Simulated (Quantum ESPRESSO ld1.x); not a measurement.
Lr3+, 100 electrons, occupied as [Rn] 5f14. Calculated with ld1.x of Quantum ESPRESSO 7.5: Dirac Kohn-Sham, BP86, spin-unpolarised, spherical densities, point nucleus.

Radial electron density D(r) = 4 pi r^2 rho(r):

```
   r/bohr * D(r) (the largest magnitude, 203, reaches the edge; | marks zero)
 0.001976 |                       *
 0.002699 |                               *
 0.003688 |                                      *
 0.005038 |                                            *
 0.006883 |                                              *
 0.009328 |                                            *
  0.01274 |                                        *
  0.01741 |                                        *
  0.02378 |                                              *
  0.03249 |                                                      *
  0.04439 |                                                   *
  0.06064 |                                            *
  0.08285 |                                                  *
   0.1132 |                                                     *
   0.1534 |                                      *
   0.2096 |                                       *
   0.2863 |                                     *
   0.3911 |                  *
   0.5343 |              *
     0.73 |            *
   0.9973 |      *
    1.362 |   *
    1.861 |*
    2.523 *
    3.446 *
    4.708 *
```

D(r) has 5 maxima, at r = 0.00688, 0.0355, 0.100, 0.242, 0.547 bohr, and minima at 0.0153, 0.0621, 0.176, 0.501 bohr, inside which lie 2.16, 10.70, 30.37, 64.11 electrons.

The calculation behind this took 0.92 s on one thread (processor not recorded).
